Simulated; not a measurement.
The numbers below are computed, except where a source is named.
Q: Species: Pu. Configuration: [Rn] 5f6 7s2. Level of theory: scalar-relativistic Kohn-Sham, LDA (Slater exchange, Perdew-Wang correlation), spin-polarised, spherical densities, finite nucleus; open shells are filled with parallel spins first (spin-orbit coupling, left out, can overturn this in heavy ions); Fermi nuclear charge, rms radius 5.8948 fm (a radial shooting solver on a logarithmic mesh with Libxc functionals). Some entries of the table are withheld. Estimate them.

orbital,occ.,eigenvalue (eV),<r^2> (bohr^2),<1/r> (bohr^-1)
1s down,1,-122084.5,0.0002467,127.3
1s up,1,-122084.5,0.0002467,127.3
2s up,1,-23018.21,0.003674,30.04
2s down,1,-23018.18,0.003674,30.04
2p up,3,-19000.57,0.003318,24.82
2p down,3,-19000.54,0.003318,24.82
3s up,1,-5850.839,0.02353,11.06
3s down,1,-5850.290,0.02353,11.06
3p up,3,-4740.870,0.02542,9.594
3p down,3,-4740.303,0.02541,9.594
3d up,5,-3804.340,0.02119,8.881
3d down,5,-3803.883,0.02119,8.881
4s up,1,-1507.041,0.1081,4.835
4s down,1,-1506.630,0.1081,4.835
4p up,3,-1144.470,0.1268,4.232
4p down,3,-1144.090,0.1268,4.231
4d up,5,-789.2210,0.1380,3.823
4d down,5,-788.8048,0.1379,3.823
4f up,7,-416.4864,0.1355,3.483
4f down,7,-415.9021,0.1353,3.484
5s up,1,-337.0735,0.4575,2.199
5s down,1,-335.1962,0.4556,2.205
5p up,3,-223.5127,0.5845,1.890
5p down,3,-221.1267,0.5816,1.896
5d up,5,-106.7907,0.8106,1.570
5d down,5,-103.9071,0.8064,1.577
6s up,1,-50.0929,2.232,0.9345
6s down,1,-47.1415,2.270,0.9263
6p up,3,-23.3166,3.531,0.7314
6p down,3,-21.0423,3.680,0.7162
7s up,1,(1),18.37,0.3105
7s down,1,(2),20.04,0.2964
5f up,6,-3.0336,2.562,(3)
5f down,0,-0.2532,3.695,(4)

A: 
(1) 7s up eigenvalue (eV): -4.1812
(2) 7s down eigenvalue (eV): -3.7639
(3) 5f up <1/r> (bohr^-1): 0.9707
(4) 5f down <1/r> (bohr^-1): 0.9200

The run behind this needed 5.9 s (wall time) on one thread (processor not recorded).
